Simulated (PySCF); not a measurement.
Results of a calculation; reference values are marked as such.
SiGePH4Cl2

The system: SiGePH4Cl2, a small molecule (built as: Ge site whose three back bonds go to Cl, Cl, PHSiH3); neutral, doublet. The structure, one conformer, was relaxed in the gas phase by PBE0-D3(BJ)/def2-SVP. No frequency run checks that it is a minimum.

SMILES: [SiH3][PH][Ge]([Cl])[Cl]

```xyz
9

Ge   -1.534    1.079   -0.367
Cl   -3.429    1.667    0.530
Cl   -1.980   -0.655   -1.621
P    -0.115    0.213    1.296
Si    1.371   -0.770   -0.122
H     0.624    1.427    1.454
H     0.873   -2.140   -0.417
H     1.572   -0.003   -1.387
H     2.662   -0.842    0.626
```
Atoms count from 1 in this order.

EPR values by unrestricted B3LYP, IGLO-III on Cl P Si, def2-TZVP-core on Ge, pcH-1 on H (-core: s and p functions uncontracted, three tight s functions added).

Task: Predict g and the largest hyperfine couplings. Where does the spin sit?

Result: g = 2.0048, 2.0083, 2.0189. The spin sits on Ge1 (49 %, bonded to 2 Cl + 1 P), P4 (31 %, bonded to 1 Ge + 1 Si + 1 H) by Mulliken populations.
| atom | isotope | isotropic (MHz) | dipolar, principal values (MHz) |
| --- | --- | --- | --- |
| Ge1 | 73Ge | -311.3 | -41.3, 19.5, 21.8 |
| P4 | 31P | -34.4 | -122.0, -110.2, 232.3 |
| Cl2 | 35Cl | 19.8 | -23.9, -21.7, 45.5 |
| Cl3 | 35Cl | 14.2 | -21.2, -18.5, 39.7 |
| H8 | 1H | 8.6 | -1.6, -0.8, 2.5 |
| H6 | 1H | 3.4 | -6.2, 0.5, 5.8 |

Task: How do the isotropic couplings move with BHandHLYP?

Result: Ge1 -311.3 to -326.9 MHz, P4 -34.4 to -53.6 MHz, Cl2 19.8 to 21.9 MHz, Cl3 14.2 to 16.1 MHz.

Hyperfine couplings lack scalar relativity, which matters from Cu on.

Cost: two timed runs behind this (inputs of 9 atoms) needed 4 min of wall time each, on one thread of Arm Neoverse V2. The hosts were shared, so the times are rough.
